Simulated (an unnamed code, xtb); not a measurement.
## Isomers of C6H9PS in order of energy

10 gas-phase structures of C6H9PS, from a drawn sample of its isomers (lower ones may exist). Each was relaxed with GFN2-xTB; where two conformers were screened, the lower at r2SCAN-D4/def2-SVP is listed:

A. `CC(C)C1=CSC=P1`, a singlet
B. `C=CC1=C[P@H](=S)CC1`, a singlet
C. `CC(C)C1=PC=CS1`, a singlet
D. `CP(C)c1cccs1`, a singlet
E. `CCC1=PC=C(C)S1`, a singlet
F. `C=CC1=CC[P@H](=S)C1`, a singlet
G. `CCC1=CC=C[P@@H]1=S`, a singlet
H. `CC1=C[P@H](=S)C(C)=C1`, a singlet
I. `CCC1=C(C)P=CS1`, a singlet
J. `CC(C)C1=CP=CS1`, a singlet

Q: Which do you expect lowest at r2SCAN-D4/def2-SVP, and how would the others follow?

A: Calculated order at r2SCAN-D4/def2-SVP: E (0.000), I (0.043), J (0.076), D (0.079), C (0.088), A (0.131), H (0.301), F (0.343), B (0.417), G (0.553) eV. Less than 1 kcal/mol parts E and I; I and J; J and D; D and C; H and F, so the order within those pairs means little.

Energies above the lowest of each column, in eV; the last columns are at PBE-D3(BJ)/def2-SVP geometries and were run for some of them only (a dash: not run or not comparable):

| structure | GFN2-xTB | HF/STO-3G | r2SCAN-D4/def2-SVP | PBE-D3(BJ)/def2-SVP | CCSD(T)/def2-SVP + ΔMP2/def2-TZVPP |
| --- | --- | --- | --- | --- | --- |
| E | 0.370 | 0.216 | 0.000 | 0.000 | 0.019 |
| I | 0.388 | 0.277 | 0.043 | 0.036 | 0.030 |
| J | 0.410 | 0.296 | 0.076 | 0.082 | 0.019 |
| D | 0.477 | 0.000 | 0.079 | 0.064 | 0.000 |
| C | 0.442 | 0.355 | 0.088 | 0.095 | 0.051 |
| A | 0.410 | 0.348 | 0.131 | 0.129 | – |
| H | 0.000 | 3.051 | 0.301 | – | – |
| F | 0.268 | 3.234 | 0.343 | – | – |
| B | 0.300 | 3.324 | 0.417 | – | – |
| G | 0.196 | 3.294 | 0.553 | – | – |

CCSD(T)/def2-SVP + ΔMP2/def2-TZVPP puts D lowest of those it was run on, with E and I and J within 1 kcal/mol; GFN2-xTB picks H. CCSD(T)/def2-SVP + ΔMP2/def2-TZVPP orders those it was run on as D (0.000), E (0.019), J (0.019), I (0.030), C (0.051) eV. Less than 1 kcal/mol parts D and E; E and J; J and I; I and C, so the order within those pairs means little. Flexible structures stand in one conformer each, not always the lowest. Frequencies (GFN2-xTB) were run for C, D, E, I, J alone. The ΔMP2 step shifts differences by up to 0.221 eV, which makes them less sure. ΔMP2 is the change of the MP2 energy from the smaller to the larger basis.

Over these structures GFN2-xTB departs from r2SCAN-D4/def2-SVP by 0.268 eV on average once a common shift is removed. The r2SCAN-D4/def2-SVP energy: about 2.9 s on a shared host (unnamed code).

Hardware for the timed runs behind this: 4 threads of Arm Neoverse V1. The machines were shared, and the unnamed code was a development build.
